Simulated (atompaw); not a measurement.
**Plane-wave convergence, PAW (atompaw) potential for carbon**

atompaw 4.2.0.5 input, output lines left out:

```
C 6
GGA-PBE loggrid 1500 logderivrange -3 5 201
2 2 0 0 0 0
2 0 1.5
2 1 2.5
0 0 0
c
v
v
2
1.40 1.25 1.35 1.10
y
-0.65
n
y
0.05
n
y
0.05
y
1.85
n
custom rrkj gramschmidtortho besselshape
bessel
1.40
1.05
1.40
1.40
1.40
1.40
```

The pseudo-atom Hamiltonian at the reference potential is diagonalised in spherical Bessel functions j_l(qr) that vanish at 20 bohr, with q² up to the cutoff. All-electron valence levels (Ry): 2s -1.0269, 2p -0.4048.

Q: How do the lowest levels (Ry) of each channel move with the cutoff, and are there ghosts?

A:

| cutoff (Ry) | s #1 | p #1 | d #1 | f #1 | f #2 | Σ f·Δε (mRy) |
| --- | --- | --- | --- | --- | --- | --- |
| 8 | -1.0251 | -0.1982 | 0.0722 | 0.1167 | 0.2514 | 519.4 |
| 12 | -1.0268 | -0.2862 | 0.0722 | 0.1167 | 0.2514 | 296.9 |
| 15 | -1.0268 | -0.3395 | 0.0722 | 0.1167 | 0.2514 | 163.5 |
| 21 | -1.0268 | -0.3823 | 0.0722 | 0.1167 | 0.2514 | 56.5 |
| 25 | -1.0268 | -0.3967 | 0.0722 | 0.1167 | 0.2514 | 20.6 |
| 35 | -1.0269 | -0.4043 | 0.0722 | 0.1167 | 0.2514 | 1.3 |
| 40 | -1.0269 | -0.4047 | 0.0722 | 0.1167 | 0.2514 | 0.5 |
| 50 | -1.0269 | -0.4047 | 0.0722 | 0.1167 | 0.2514 | 0.3 |
| 400 | -1.0269 | -0.4048 | 0.0722 | 0.1167 | 0.2514 | 0.0 |

Result: no extra level below or beside the all-electron valence levels (s, p, d, f tested); 10 mRy is reached at 30 Ry and 1 mRy at 40 Ry.

Timing: the atompaw run behind this took 0.74 s of wall time on one thread (processor not recorded).
